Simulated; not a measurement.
Basis-set extrapolation for C$_{2}$H$_{8}$OSi$_{2}$, SMILES `COC1[SiH2][SiH2]1` (PBE0-D4/def2-TZVP geometry, frozen core). Multiplicity 1, RHF reference.

|  | def2-TZVPP | def2-QZVPP |
| --- | --- | --- |
| HF | -733.116494 | -733.141422 |
| MP2 correlation | -0.825543 | -0.884361 |
| CCSD(T) correlation | -0.918254 | not run |

Energies in hartree. Use E(X) = E(∞) + A·exp(−7.88·√X) for Hartree–Fock and E(X) = E(∞) + B·X^(−2.97) for correlation, with X = 3 and 4, and add CCSD(T) minus MP2 of the smaller set to the MP2 limit.

Task: What is the CCSD(T) energy at the basis-set limit?

Result: HF limit: -733.141422 + (-0.024928) × 0.13774 = -733.14486. MP2 limit: -0.884361 + (-0.058818) × 0.74074 = -0.92793. Higher-order term: -0.918254 − (-0.825543) = -0.09271. Total: -734.16550 hartree, 3.56 eV below CCSD(T)/def2-TZVPP.

Wall-clock times of runs on this molecule (13 atoms): PBE0-D4/def2-TZVPP single point, 3.6 s; CCSD(T)/def2-TZVPP single point, 3.6 min. They ran on 4 threads of Intel Xeon 6975P-C. The hosts were shared, so the times are rough. The program was a development build.
